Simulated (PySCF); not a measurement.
Work out the structure from these simulated measurements.

Elements present: C, H, N, O and Si. Monoisotopic mass: 151.0301 u.

- 13C NMR: chemical shifts (computed TMS as zero) by class: 179.5 (1 C), 52.4 (1 C), 24.1 (1 C) ppm [GIAO PBE0/pcSseg-1]
- Rotational structure: rotational constants A, B, C: 2.589, 0.885, 0.810 GHz [GFN2-xTB]
- Dipole: 1.88 D [PBE0/pcSseg-1]
- 1H NMR: chemical shifts (computed TMS as zero) by class: 3.94 (3 H), 3.08 (1 H), 2.10 (3 H), 0.69 (2 H) ppm [GIAO PBE0/pcSseg-1]
- NMR, other nuclei: isotropic shieldings of nuclei other than C and H, by class: 245 (1 N), -102 (1 O), 82 (1 O), 283 (1 O), 316 (1 O), 413 (1 Si) ppm [GIAO PBE0/pcSseg-1]

Electronic properties: PySCF, gas phase, density fitting. Levels stand in brackets. Geometry: GFN2-xTB, one conformer, isolated molecule. GFN2-xTB frequencies show an imaginary mode (30i cm⁻¹), so this geometry is no minimum at that level. NMR values are class means; diastereotopic atoms form classes of their own.

Task: Which formula fits the mass and the elements?

Result: C3H9NO4Si (calculated 151.0301). No other formula that holds each of these elements comes within 0.0003 u with a fitting electron parity and a possible valence count.

Task: What is the compound? Reason from the data.

Result: Numbering: `[CH3:1][O:2][Si@:3]([NH2:4])([OH:5])[O:6][C:7]([CH3:8])=[O:9]`. Its formula, C3H9NO4Si, gives 1 degree of unsaturation: 0 rings and 1 π bond in the structure found. 3 carbons fall into 3 classes; from least to most shielded: carbonyl carbon [C7] (179.5 ppm), methoxy carbon [C1] (52.4 ppm), methyl carbon next to a carbonyl [C8] (24.1 ppm). Hydrogen classes from least to most shielded: 3 H on a methoxy carbon, C1 (3.94 ppm), 1 H on a silanol oxygen, O5 (3.08 ppm), 3 H on a methyl carbon next to a carbonyl, C8 (2.10 ppm), 2 H on a silicon-bound nitrogen, N4 (0.69 ppm). The other shieldings belong to: 245 ppm, silicon-bound nitrogen [N4]; -102 ppm, carbonyl oxygen [O9]; 82 ppm, oxygen singly bound to a carbonyl carbon [O6]; 283 ppm, silanol oxygen [O5]; 316 ppm, silyl ether oxygen [O2]; 413 ppm, oxygen-bound silicon [Si3]. The optimised geometry has point group C1 and is an asymmetric top. Structure: `CO[Si@](N)(O)OC(C)=O`. Computed isomers that give other values at the same levels: `CN(C)[Si](O)(O)OC=O` (13C chemical shifts (computed TMS as zero) by class: 165.9 (1 C), 38.9 (2 C) ppm). The assignments are read from this structure; whether some other isomer fits the data as well wasn't checked. The mirror image fits equally.

Time and hardware: of two timed runs behind this (PBE0/pcSseg-1 NMR shielding; inputs of 18 atoms), the shorter needed 65 s of wall time and the longer 69 s, on one thread of Arm Neoverse N1. The hosts were shared with other jobs.
